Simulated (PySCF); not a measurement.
C2H10Al2, singlet, geometry from GFN2-xTB (such geometries of metal compounds can be far from the true shape). Base run: MP2/STO-3G (PySCF).

PySCF was given this input:
```python
from pyscf import gto, scf, mp

mol = gto.M(
    atom='''
Al    1.28736537   -0.01642584    0.22825477
Al   -1.29083694    0.01525372    0.20781473
C     0.02296813    1.65687461   -0.32912975
H     0.89539828    2.29703449   -0.10511443
H    -0.83691170    2.31832018   -0.11884823
H     0.03035899    1.54625732   -1.43281829
H     1.69750573   -0.02562045    1.72313156
H     2.40877121   -0.02718069   -0.84858799
C    -0.01765425   -1.65508046   -0.33835543
H    -0.89351296   -2.29639794   -0.13170284
H     0.83879701   -2.31768363   -0.11796905
H    -0.00747711   -1.53853160   -1.44141118
H    -1.72472561    0.01643009    1.69600003
H    -2.39495672    0.03184494   -0.88667205
''',
    basis='sto-3g',
    verbose=3,
)

mf = scf.RHF(mol)
mf.kernel()

pt = mp.MP2(mf)
pt.kernel()
print('E(MP2) = %.10f' % pt.e_tot)
```

The base run was repeated with changes; each row names its change, and settings that it needs were set with it.

```json
[
 {"change": "base", "ΔE vs base (kcal/mol)": "0.000", "SCF-reference <S^2>": "0.000", "SCF cycles": "8", "SCF-reference dipole (D)": "0.35"},
 {"change": "charge = 0; multiplicity = 3", "ΔE vs base (kcal/mol)": "241.5", "SCF-reference <S^2>": "2.037", "SCF cycles": "11", "SCF-reference dipole (D)": "1.00"},
 {"change": "charge = 2; multiplicity = 1", "ΔE vs base (kcal/mol)": "553.9", "SCF-reference <S^2>": "0.000", "SCF cycles": "9", "SCF-reference dipole (D)": "-"},
 {"change": "charge = 1; multiplicity = 4", "ΔE vs base (kcal/mol)": "407.0", "SCF-reference <S^2>": "3.838", "SCF cycles": "14", "SCF-reference dipole (D)": "-"},
 {"change": "charge = 0; multiplicity = 5", "ΔE vs base (kcal/mol)": "465.1", "SCF-reference <S^2>": "6.075", "SCF cycles": "13", "SCF-reference dipole (D)": "0.13"},
 {"change": "charge = -1; multiplicity = 2", "ΔE vs base (kcal/mol)": "209.3", "SCF-reference <S^2>": "0.771", "SCF cycles": "11", "SCF-reference dipole (D)": "-"},
 {"change": "charge = 1; multiplicity = 2", "ΔE vs base (kcal/mol)": "[?]", "SCF-reference <S^2>": "[?]", "SCF cycles": "12", "SCF-reference dipole (D)": "-"},
 {"change": "reference = unrestricted", "ΔE vs base (kcal/mol)": "0.000", "SCF-reference <S^2>": "0.000", "SCF cycles": "10", "SCF-reference dipole (D)": "0.35"}
]
```

Q: Complete the blanks.

A: 
- charge = 1; multiplicity = 2, ΔE vs base (kcal/mol): 185.6
- charge = 1; multiplicity = 2, SCF-reference <S^2>: 0.831

Open shells are given as the SCF converged; they aren't shown to be the lowest states, and a large step between rows can be another state.

All states are at the same geometry, so the differences are vertical. Another spin state of an ion may lie lower. Anions depend strongly on diffuse functions, and one that lies above the neutral species isn't bound at this level. A row whose <S^2> is well above S(S+1) is a mixture of spin states.
